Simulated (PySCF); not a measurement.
C₂H₄N (SMILES CC#[NH+]), charge +1, singlet, geometry from GFN2-xTB. Base run: CASSCF(2,4)/6-31G* run with PySCF.

Here is a job for PySCF.
```python
from pyscf import gto, scf, mcscf
import numpy

mol = gto.M(
    atom='''
C     0.00334141    0.00125523   -1.23755640
C    -0.00040118   -0.00015071    0.14858327
N    -0.00350170   -0.00131545    1.29692576
H     0.00839961    1.03012222   -1.61351707
H     0.89303023   -0.51610608   -1.61269688
H    -0.88835179   -0.50910325   -1.61749951
H    -0.00620750   -0.00233191    2.29907192
''',
    basis='6-31g*',
    charge=1,
    verbose=4,
)

mf = scf.RHF(mol)
mf.kernel()
mc = mcscf.CASSCF(mf, 4, 2)
mc.fix_spin_(ss=0.0)
mc.kernel()
occ = numpy.linalg.eigvalsh(mc.fcisolver.make_rdm1(mc.ci, mc.ncas, mc.nelecas))[::-1]
ss = mc.fcisolver.spin_square(mc.ci, mc.ncas, mc.nelecas)[0]
print('natural occupations', occ.round(4), ' <S^2>', round(ss, 4))
```

Each row names what was changed in the base input (with any setting that the change needs).

```
change                                            ΔE vs base (mEh)            natural occupations  <S^2> of the state  core-seconds (rough)        outcome
------------------------------------------------  ----------------  -----------------------------  ------------------  --------------------  -------------
base                                                         0.000            1.95 0.05 0.00 0.00                0.00                     3      converged
fix_spin_ = off                                              0.000            1.95 0.05 0.00 0.00                0.00                     2      converged
orbitals = fixed (CASCI)                                       ___            1.99 0.01 0.00 0.00                0.00                   0.3      converged
start = MP2 natural orbitals                                 0.000            1.95 0.05 0.00 0.00                0.00                     2      converged
conv_tol = 1e-5                                              0.000            1.95 0.05 0.00 0.00                0.00                     3      converged
solver = newton                                              0.000            1.95 0.05 0.00 0.00                0.00                     4      converged
active space = 10 electrons, 9 orbitals                        ___                            ___                0.00                    10      converged
active space = 8 electrons, 8 orbitals                           -                              -                   -                     -  not converged
correction = SC-NEVPT2                                         ___            1.95 0.05 0.00 0.00                0.00                     4      converged
active space = 4 electrons, 6 orbitals                     -54.548  1.94 1.94 0.05 0.05 0.00 0.00                0.00                     6      converged
orbitals = fixed (CASCI); correction = SC-NEVPT2            -377.9            1.99 0.01 0.00 0.00                0.00                   0.4      converged
```

**Question.** Fill in the missing entries.

**Answer.** 
- orbitals = fixed (CASCI), ΔE vs base (mEh): 24.020
- active space = 10 electrons, 9 orbitals, ΔE vs base (mEh): -103.2
- active space = 10 electrons, 9 orbitals, natural occupations: 2.00 1.99 1.98 1.94 1.94 0.06 0.06 0.02 0.01
- correction = SC-NEVPT2, ΔE vs base (mEh): -374.6

Active orbitals are taken around the Fermi level unless the row says otherwise; CASSCF can end in different local minima, and two programs can end on different orbitals. State-averaged rows give the lowest state.
